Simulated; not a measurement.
Reactions of `N[SiH2][SiH2][SeH]`.

Gas-phase electronic energies from the program, PBE0-D4/def2-TZVP geometries. CCSD(T)/CBS adds triple-zeta CCSD(T) − MP2 to the extrapolated MP2 energy (def2 sets, frozen cores). This one scheme is used for every species. No spin–orbit coupling; open shells (•) take unrestricted orbitals. For Se outer-core shells are correlated without core-valence functions, which leaves a few kJ/mol of doubt a bond. Scalar relativity is left out up to krypton. One conformer a species, not always the lowest. Close contacts that the SMILES don't draw, and that count in the energies: Se···B 2.35 Å in `CBC[SeH]`.

Question: Order these by ΔE at CCSD(T)/CBS, lowest first. (Estimate.)
A. `N[SiH2][SiH2][SeH]` + CH₄ → `C[SiH2][SiH2][SeH]` + NH₃
B. `N[SiH2][SiH2][SeH]` + NH₃ → `N[SiH2][SeH]` + `N[SiH3]`
C. `N[SiH2][SiH2][SeH]` + H–F → `F[SiH2][SeH]` + `N[SiH3]`
D. `N[SiH2][SiH2][SeH]` + `CBC` → `CBC[SeH]` + `N[SiH2][SiH3]`
E. `N[SiH2][SiH2][SeH]` + `CCO` → `CCO[SiH2]N` + `[SiH3][SeH]`
F. `N[SiH2][SiH2][SeH]` + H₂O → `O[SiH2][SeH]` + `N[SiH3]`
G. `N[SiH2][SiH2][SeH]` + `C#CSC` → `CSC#C[SeH]` + `N[SiH2][SiH3]`
H. `N[SiH2][SiH2][SeH]` → `N[SiH2]`• + `[SiH2][SeH]`•

Answer: C (-129.0 kJ/mol), E (-109.6 kJ/mol), F (-88.1 kJ/mol), B (-49.8 kJ/mol), A (+47.2 kJ/mol), D (+90.0 kJ/mol), G (+103.2 kJ/mol), H (+324.7 kJ/mol).

Largest T1 diagnostic: 0.015, for `N[SiH2]`•.

Wall-clock times of runs on species here (2 to 14 atoms): PBE0-D4/def2-TZVP relaxation (20 runs), 0.76 to 92 s each; PBE0-D4/def2-TZVP vibrational analysis (16 runs), 0.8 s to 2.4 min each. They ran on 2 to 4 threads of various AMD EPYC and Arm Neoverse processors (where recorded). Some hosts were shared, and the program was a development build.
